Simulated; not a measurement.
Values are calculated unless marked as measured or tabulated.
Question: These are the eigenvalues of the occupied orbitals of an atom or ion with whole-number occupations (eV). Level of theory: scalar-relativistic Kohn-Sham, BLYP, spin-polarised, spherical densities, finite nucleus; Fermi nuclear charge, rms radius of each element as measured or else 0.836 A^(1/3) + 0.57 fm (a radial shooting solver on a logarithmic mesh with Libxc functionals).

| orbital | eigenvalue |
|---|---|
| 1s down | -125418.3 |
| 1s up | -125418.3 |
| 2s up | -23751.25 |
| 2s down | -23751.20 |
| 2p up | -19520.72 |
| 2p down | -19520.68 |
| 3s up | -6065.731 |
| 3s down | -6065.131 |
| 3p up | -4899.880 |
| 3p down | -4899.250 |
| 3d up | -3934.198 |
| 3d down | -3933.693 |
| 4s up | -1580.321 |
| 4s down | -1579.910 |
| 4p up | -1199.728 |
| 4p down | -1199.382 |
| 4d up | -832.8446 |
| 4d down | -832.4603 |
| 4f up | -450.4227 |
| 4f down | -449.8261 |
| 5s up | -362.6035 |
| 5s down | -360.6211 |
| 5p up | -242.9674 |
| 5p down | -240.4256 |
| 5d up | -121.1072 |
| 5d down | -118.0799 |
| 6s up | -57.8349 |
| 6s down | -54.8250 |
| 6p up | -28.2844 |
| 6p down | -25.7952 |
| 5f up | -10.4196 |
| 7s up | -4.9724 |
| 7s down | -4.1720 |
| 6d up | -3.2410 |

Which element is it, and in what charge state? The configuration may be excited. Open shells, if any, are filled with parallel spins first.

Answer: Z = 95, americium, charge 0: Am in [Rn] 5f5 6d2 7s2. The list shows which subshells hold electrons but not how many an open one holds; the 1s level, -4609 hartree, gives Z - s = 96.0 by -(Z - s)^2/2, which with screening and relativity narrows Z to a few neighbours, and the depths of the outer levels then fix element, charge and occupations together.

Time and hardware: the calculation behind this took 0.46 s on one thread (processor not recorded).
